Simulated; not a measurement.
```yaml
crystal:
  periodic: [false, false, false]
  atoms:
    - {symbol: C, position_ang: [-0.661192, 1.983661, -1.134597]}
    - {symbol: S, position_ang: [0.817765, 1.780228, -0.085678]}
    - {symbol: Zn, position_ang: [0.661770, -0.297450, 0.534292]}
    - {symbol: C, position_ang: [0.549087, -2.144541, 1.102572]}
    - {symbol: H, position_ang: [-0.636741, 1.325152, -2.002019]}
    - {symbol: H, position_ang: [-1.581136, 1.820538, -0.574467]}
    - {symbol: H, position_ang: [-0.652990, 3.015076, -1.487065]}
    - {symbol: H, position_ang: [1.405899, -2.402726, 1.729022]}
    - {symbol: H, position_ang: [-0.361317, -2.316511, 1.680639]}
    - {symbol: H, position_ang: [0.542053, -2.814527, 0.240200]}
basis:
  gaussian: {orbitals: cc-pVTZ-DK}
hamiltonian: {xc: {name: HF}}
correlation: {active_space: {window: {electrons: 3, orbitals: 2}}}
output: {forces: true}
```

```sh
$ dft run in.yaml --threads 4 --pin off --events-out ev --progress --plain --max-ram 10444MiB
```

(1) How does the program answer? (Best estimate.)

Answers

(1) Computed: The run stopped with an error.
```
Functional definition: HF
1494 factors; integrals over basis functions are off by at most 1.0e-3 eV
mean field evaluation 1: about -61827.1983 eV, gradient 3.2e1 eV
mean field evaluation 2: about -61827.2712 eV, gradient 3.2e1 eV
mean field evaluation 4: about -61829.8188 eV, gradient 7.7e0 eV
mean field evaluation 8: about -61829.8845 eV, gradient 4.3e-1 eV
mean field -61829.88526590 eV, -2272.2063737204 hartree, gradient 2.2e-6 eV, S^2 0.000000; 0 other end points of the search recorded, 0 dependent functions left out
reference -61829.88526590 eV, -2272.2063737204 hartree; 32, 32 occupied and 214, 214 virtual orbitals, 1494 factors
Error: 3 electrons in 2 orbitals form no window around the highest filled level of the reference
```

The run that failed lasted 3.6 s of wall time on 4 threads of Arm Neoverse V2. The host was shared with other jobs. The program was a development build.
